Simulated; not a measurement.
Values are calculated unless marked as measured or tabulated.
The fermium ion Fm3.5+, 96.5 electrons, occupied as [Rn] 5f9 7s1.5 (fractional occupations, a model configuration). Level of theory: scalar-relativistic Kohn-Sham, r2SCAN, spin-unpolarised, spherical densities, finite nucleus; meta-GGA in the generalised Kohn-Sham scheme; Fermi nuclear charge, rms radius 5.89 fm (estimated from 0.836 A^(1/3) + 0.57 fm) (a radial shooting solver on a logarithmic mesh with Libxc functionals).

X-ray form factor f0, the Fourier transform of the density (f0(0) = 96.5):

sin(theta)/lambda (1/angstrom),f0 (electrons)
0.05,95.523
0.1,92.836
0.15,89.011
0.2,84.627
0.25,80.088
0.3,75.627
0.4,67.404
0.5,60.435
0.6,54.683
0.8,45.807
1,39.193
1.25,32.886
1.5,27.858
2,20.252

The calculation behind this needed 0.15 s of wall time on one thread (processor not recorded).
